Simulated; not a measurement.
Program: an electronic-structure code. Geometries: PBE0-D4/def2-TZVP. ΔE: electronic, gas phase. CBS: MP2 limit from def2 TZ/QZ plus the TZ coupled-cluster correction, frozen cores. DFT in def2-TZVPP. Scalar relativity is left out up to krypton. Each species was taken in one conformer, which may not be the lowest.

Reaction (cleavage of the P–Si bond): `C#C[SiH2]P` + `[NH2][ZnH]` → `P[NH][ZnH]` + `C#C[SiH3]`

`C#C[SiH2]P`:

```xyz
9

C     2.441    0.672   -0.227
C     1.259    0.617    0.007
Si   -0.529    0.485    0.338
P    -1.354   -1.147   -0.977
H     3.485    0.726   -0.432
H    -1.189    1.762   -0.032
H    -0.725    0.239    1.789
H    -0.792   -2.181   -0.182
H    -2.596   -1.174   -0.283
```

`[NH2][ZnH]`:

Cartesian coordinates in Å:
```
N 0.457 0.526 -0.461
Zn -0.710 -0.490 0.491
H 0.865 0.164 -1.309
H 1.150 1.080 0.020
H -1.761 -1.279 1.260
```

`P[NH][ZnH]`:

```xyz
7

P    -0.642   -1.184    0.794
N    -0.539    0.451    0.351
Zn    0.642    1.236   -0.801
H     0.721   -1.507    1.074
H    -0.581   -1.844   -0.471
H    -1.243    0.996    0.820
H     1.642    1.853   -1.766
```

`C#C[SiH3]`:

Cartesian coordinates in Å:
```
C 0.076 1.808 0.755
C 0.029 0.696 0.291
Si -0.042 -0.985 -0.411
H 0.118 2.791 1.165
H 0.014 -1.978 0.689
H -1.307 -1.148 -1.167
H 1.112 -1.185 -1.322
```

```csv
species,BLYP-D4 energy (Eh)
`C#C[SiH2]P`,-710.02966
`[NH2][ZnH]`,-1836.04246
`P[NH][ZnH]`,-2178.00726
`C#C[SiH3]`,-368.05175
```

(1) Work out ΔE.

Largest T1 diagnostic among the species: 0.016.

Answers

(1) ΔE = (-2178.00726) + (-368.05175) − (-710.02966) − (-1836.04246) = 0.01311 Eh = +34.4 kJ/mol. CCSD(T)/CBS gives +36.2 kJ/mol.

From BLYP to BHLYP (50 % exact exchange), in def2-TZVPP and without D4, ΔE moves by −8.7 kJ/mol. In def2-TZVPP, CCSD(T) changes the Hartree–Fock value by +20.8 kJ/mol (the triples alone add +2.8 kJ/mol) and MP2 changes it by +21.9 kJ/mol.

Wall-clock times of runs on species here (5 to 9 atoms): BLYP-D4/def2-TZVPP single point (4 runs), 0.7 to 3 s each; PBE0-D4/def2-TZVPP single point (4 runs), 0.85 to 4.2 s each; PBE0-D4/def2-TZVP relaxation (4 runs), 4.9 to 33 s each; CCSD(T)/def2-TZVPP single point (2 runs), 6.5 to 85 s each; PBE0-D4/def2-TZVP vibrational analysis (4 runs), 24 s to 2.7 min each. They ran on 2 threads of Arm Neoverse V1 (where recorded). Some hosts were shared, and the program was a development build.
